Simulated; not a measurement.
The numbers below are computed, except where a source is named.
The americium ion Am52+, 43 electrons, occupied as [Kr] 4d7. Code: a radial shooting solver on a logarithmic mesh with Libxc functionals. Model: Dirac Kohn-Sham, LB94 model potential, spin-unpolarised, spherical densities, finite nucleus; open shells fill j = l - 1/2 first; Fermi nuclear charge, rms radius 5.9048 fm.

Normalised radial functions P(r) = r R(r) (large component), r in bohr:

```
   r/bohr * 3d5/2, o 4d3/2 (the largest magnitude, 2.8, reaches the edge; | marks zero, & curves that meet)
0.0009653                             &
 0.001373                             &
 0.001967                             &
  0.00282                             &
 0.004042                             &
 0.005747                             &
 0.008237                             &
  0.01181                             |&
  0.01692                             |o*
  0.02406                             |  &
  0.03449                             |    o *
  0.04943                             |        o    *
  0.07085                             |            o        *
   0.1016                             |          o               *
   0.1444                             | o                      *
    0.207               o             |              *
   0.2967         o                   |    *
   0.4252                 o           |*
   0.6046                          o  *
   0.8667                             &
```

3d5/2: eigenvalue -6478.8 eV, 0 radial nodes, <r> = 0.133 bohr, 90 % of the charge inside 0.204 bohr. 4d3/2: eigenvalue -3165.5 eV, 1 radial node at r = 0.150 bohr, <r> = 0.295 bohr, 90 % of the charge inside 0.431 bohr.

The calculation behind this needed 0.07 s (wall time) on one thread (processor not recorded).
